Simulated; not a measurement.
Reactions of C2H7ISi, SMILES `CC([SiH3])I`.

Isolated molecules relaxed with PBE0-D4/def2-TZVP; ΔE leaves out vibrations. CBS: MP2 limit from def2 TZ/QZ plus the TZ coupled-cluster correction, frozen cores. This one scheme is used for every species, atoms too. Open shells (•) are unrestricted, without spin–orbit coupling. Spin–orbit coupling would lower the free atoms: a little for C, Si; strongly for I. Elements past krypton have def2 core potentials. Bonds to Br, Ge, I, Sn are less sure, by a few kJ/mol each and by 10 to 20 or more in all where they break to atoms, as the def2 sets lack core-valence functions. Scalar relativity is left out up to krypton. Each species was taken in one conformer, which may not be the lowest.

| reaction | CCSD(T)/CBS(def2) (eV) |
| --- | --- |
| `CC([SiH3])I` + `[SiH3]OCS` → `[SiH3]OCS[SiH3]` + `CCI` | -0.63 |
| `CC([SiH3])I` + `C[N](C)[GeH3]` → `C[N]([SiH3])[GeH3]` + `CC(C)I` | -1.00 |
| `CC([SiH3])I` + `NBCBr` → `CNBCBr` + `[SiH3]CI` | 0.45 |
| `CC([SiH3])I` + HCl → `[SiH3]C(Cl)I` + CH₄ | 0.34 |
| `CC([SiH3])I` → `CCI` + `[SiH2]` | ? |
| `CC([SiH3])I` + `NCF` → `FCN[SiH3]` + `CCI` | -0.46 |
| `CC([SiH3])I` + `[CH3][AlH][SnH3]` → `[SiH3][AlH][SnH3]` + `CC(C)I` | ? |
| `CC([SiH3])I` + H₂ → `[SiH3]CI` + CH₄ | ? |
| `CC([SiH3])I` + H₂ → `CC[SiH3]` + HI | -0.50 |
| `CC([SiH3])I` → 2 C• + 7 H• + I• + Si• | 38.21 |

Q: Fill in the missing values. (Best estimate.)

A: the program gave: `CC([SiH3])I` → `CCI` + `[SiH2]`: +2.40 eV; `CC([SiH3])I` + `[CH3][AlH][SnH3]` → `[SiH3][AlH][SnH3]` + `CC(C)I`: +0.22 eV; `CC([SiH3])I` + H₂ → `[SiH3]CI` + CH₄: -0.68 eV.

Largest T1 diagnostic: 0.014, for `[SiH2]`.

Wall times of runs on species here (2 to 13 atoms): PBE0-D4/def2-TZVP relaxation (21 runs), 0.15 s to 3 min each; PBE0-D4/def2-TZVP vibrational analysis (19 runs), 0.15 s to 9.5 min each. They ran on 2 to 4 threads of various AMD EPYC, Arm Neoverse and Intel Xeon processors (where recorded). Some hosts were shared with other jobs. The program was a development build.
